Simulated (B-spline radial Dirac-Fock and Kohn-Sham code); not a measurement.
**Rf⁹⁺: L2-M23M23 lines in intermediate coupling**

System: rutherfordium as Rf⁹⁺ in the configuration [Rn] 5f9 (tabulated as the ground configuration, which this calculation does not bear out).

Input file task.json (cfg lists n, l and occupation; rrms is the nuclear radius in fm):

```json
{"items": [{
  "Z": 104,
  "q": 9,
  "cfg": [[1, 0, 2], [2, 0, 2], [2, 1, 6], [3, 0, 2], [3, 1, 6], [3, 2, 10], [4, 0, 2], [4, 1, 6], [4, 2, 10], [4, 3, 14], [5, 0, 2], [5, 1, 6], [5, 2, 10], [5, 3, 9], [6, 0, 2], [6, 1, 6]],
  "A": 267,
  "rrms": 5.9532,
  "do": ["binding", "quiet", "double"]
}]}
```

Launch: `python xray_run.py task.json out`

Model: Dirac-Fock energy differences between relaxed states, corrected for Breit and QED terms. Program: a radial atomic solver. The two-hole levels come from diagonalising the Coulomb interaction among the jj configurations; intensities are independent-particle Coulomb rates. Kinetic energies are from the vacuum level. No correlation. Open outer shells are spectators and are not coupled to the holes.

```
kinetic energy (eV)  J  leading jj holes (weight)  leading LS term (weight)  intensity (%)
            14194.7  0                M2M2 (1.00)                ³P0 (0.66)           31.7
            15915.1  2                M2M3 (1.00)                ¹D2 (0.67)           46.1
            15928.9  1                M2M3 (1.00)                ³P1 (1.00)           21.4
            17603.3  0                M3M3 (1.00)                ¹S0 (0.66)            0.4
            17631.9  2                M3M3 (1.00)                ³P2 (0.67)            0.4
```

The strongest line, by its leading LS label ¹D2, lies at 15915.1 eV. The mean weight of the leading component is 1.00 in jj and 0.73 in LS coupling, so jj labels describe these levels better.
